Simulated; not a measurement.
C2H4BFO2 can be A, `OC1COB1F`, or B, `OC1(O)CB1F`.

Computed with an electronic-structure code on PBE0-D4/def2-TZVP structures; ΔE is electronic, products minus reactants. CBS: MP2 limit from def2 TZ/QZ plus the TZ coupled-cluster correction, frozen cores. Functionals use def2-TZVPP. Each species was taken in one conformer, which may not be the lowest.

A:

```xyz
10

O     0.9113   -1.4766    0.1325
C     0.4315   -0.2452   -0.3362
C    -0.0843    0.7781    0.6981
O    -1.4309    0.8245    0.1326
B    -1.0994   -0.1571   -0.7494
F    -1.9146   -0.7259   -1.6053
H     1.8293   -1.3755    0.3956
H     1.1107    0.2213   -1.0599
H     0.3624    1.7739    0.6778
H    -0.1160    0.3825    1.7143
```

B:

Z-matrix (Å, degrees):
```
C
O 1 1.385
C 1 1.574 2 116.0
O 1 1.385 2 116.0 3 -141.3
B 1 1.529 2 118.7 3 67.2
H 2 0.965 1 109.0 3 62.3
H 3 1.088 1 116.4 2 -1.3
H 3 1.088 1 116.3 2 -140.2
H 4 0.965 1 109.0 2 78.9
F 5 1.304 1 150.6 2 75.5
```

Task: Which isomer does CCSD(T)/CBS put lower? Give the gap. (Best estimate.)

Result: Computed: A, by 52.6 kcal/mol.

Task: Give E(B) − E(A) in kcal/mol with HF/def2-TZVPP, MP2/def2-TZVPP, PBE-D4, ωB97M-V, B2PLYP, PBE0-D4, r2SCAN-D4. (Estimate.)

Result: the program gave: HF/def2-TZVPP 54.9, MP2/def2-TZVPP 53.3, PBE-D4 48.4, ωB97M-V 51.3, B2PLYP 52.1, PBE0-D4 50.2, r2SCAN-D4 49.9. None reverses the order clearly.

Largest T1 diagnostic: 0.013.

From PBE to PBE0 (25 % exact exchange), in def2-TZVPP and without D4, E(B) − E(A) moves by +1.8 kcal/mol. In def2-TZVPP, CCSD(T) changes the Hartree–Fock value by −1.6 kcal/mol (the triples alone add −0.3 kcal/mol) and MP2 changes it by −1.7 kcal/mol.

Wall-clock times of runs on species here (10 atoms): PBE-D4/def2-TZVPP single point (2 runs), 1.4 to 2.3 s each; r2SCAN-D4/def2-TZVPP single point (2 runs), 2.4 to 4.4 s each; PBE0-D4/def2-TZVP relaxation (2 runs), 12 to 18 s each; CCSD(T)/def2-TZVPP single point (2 runs), 43 s to 3.1 min each. They ran on 4 threads of Arm Neoverse V1 or Intel Xeon 6975P-C. The hosts were shared, so the times are rough. The program was a development build.
